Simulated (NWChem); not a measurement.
```json
[
 {"": "A", "SMILES": "[SiH3][Be][GeH3]", "formula": "BeGeSiH6", "geometry optimised at": "PBE0/def2-SVP"},
 {"": "B", "SMILES": "CC[SiH3]", "formula": "C2H8Si", "geometry optimised at": "PBE-D3(BJ)/def2-SVP"},
 {"": "C", "SMILES": "ClB(O)C#C", "formula": "C2H2BClO", "geometry optimised at": "PBE0/def2-SVP"},
 {"": "D", "SMILES": "ClC=C=C(C)F", "formula": "C4H4ClF", "geometry optimised at": "B3LYP/6-31G* (spherical d)"}
]
```

Rank by dipole moment, lowest first, as NWChem gives it at PBE0/pcseg-1. Flexible species stand in one conformer each, which need not be the lowest.

A (0.20 D), B (0.82 D), D (2.37 D), C (3.29 D)
